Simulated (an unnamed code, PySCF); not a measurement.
Pulling on the Al1–H2 bond in AlH6N (SMILES N.[AlH3]) (multiplicity 1 held, fragments rigid). Energies count from the point at 1.597 Å.
Geometry at that point (charge 0, multiplicity 1):
```
atom    x (Å)    y (Å)    z (Å)
----  -------  -------  -------
Al    -0.6463  -0.1085   0.4767
H      0.0671  -0.8154   1.7178
H     -1.0928   1.4142   0.6527
H     -1.5252  -1.0271  -0.4891
N      1.0080   0.1692  -0.7435
H      0.7469   0.6228  -1.6143
H      1.4448  -0.7187  -0.9734
H      1.7049   0.7502  -0.2863
```

Unrestricted levels (U-) break spin symmetry where that is lower. Active spaces are followed from a long bond inwards. Left out are points that failed, MP2 points that dive below the minimum, coupled-cluster points behind a jump of the amplitudes or a sharp parting from full CI or MRCI, small-basis points behind a change of solution, and semi-empirical points at long bonds. Curves can end on different states.

Cores are frozen in the correlated methods. Rows in 3-21G, 6-31G* carry no dispersion term and start afresh at each structure (6-31G* with six Cartesian d functions).

Run with the unnamed code with Gaussian orbitals; PySCF for 3-21G rows, 6-31G* rows.

Energies in kcal/mol.

```tsv
R (Å)	R-HF/3-21G	U-PBE/cc-pV(T+d)Z	R-BP86/6-31G*	R-B3LYP/6-31G*	FIC-NEVPT4(SD) on CASSCF(2,2)/cc-pV(T+d)Z	FIC-MRCISD+Q on CASSCF(2,2)/cc-pV(T+d)Z
1.277	27.5	24.4	25.9	24.9	23.9	23.9
1.437	6.2	5.2	5.7	5.1	4.8	4.7
1.597	0.0	0.0	0.0	0.0	0.0	0.0
1.756	2.2	2.3	2.1	2.7	2.8	2.9
1.916	9.0	8.5	8.2	9.4	9.6	9.7
2.155	23.0	20.7	20.5	22.6	22.7	22.9
2.395	38.5	33.7	33.6	36.5	36.4	36.7
2.794	63.7	53.4	53.5	57.8	56.4	56.9
3.193	86.4	68.8	69.7	75.3	71.3	71.8
3.672	109.4	78.5	84.2	91.4	82.2	82.8
4.311	133.7	83.8	96.8	106.0	88.1	88.7
5.109	154.4	85.4	left out	116.7	89.9	90.5
```

Doubts at one or more of the structures used: a restricted determinant that unrestricted orbitals would lower (R-HF/3-21G, R-BP86/6-31G*, R-B3LYP/6-31G*); a spin-contaminated determinant (U-PBE/cc-pV(T+d)Z).
